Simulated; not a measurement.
Cn I, configuration [Rn] 5f14 6d10 7d2 (a chosen configuration; the ground configuration is not known). All-electron calculation, Dirac Kohn-Sham, LDA (Slater exchange, Perdew-Zunger correlation), spin-unpolarised, spherical densities, finite nucleus; open shells are shared between the two j in proportion to 2j + 1; Fermi nuclear charge, rms radius 6.07 fm (estimated from 0.836 A^(1/3) + 0.57 fm). Program: a radial shooting solver on a logarithmic mesh with Libxc functionals.

X-ray form factor f0, the Fourier transform of the density (f0(0) = 112):

| sin(theta)/lambda (1/angstrom) | f0 (electrons) |
|---|---|
| 0.05 | 109.563 |
| 0.1 | 105.778 |
| 0.15 | 101.392 |
| 0.2 | 96.298 |
| 0.25 | 90.994 |
| 0.3 | 85.852 |
| 0.4 | 76.644 |
| 0.5 | 68.949 |
| 0.6 | 62.492 |
| 0.8 | 52.285 |
| 1 | 44.726 |
| 1.25 | 37.873 |
| 1.5 | 32.791 |
| 2 | 25.019 |

Time and hardware: the calculation behind this took 0.29 s on one thread (processor not recorded).
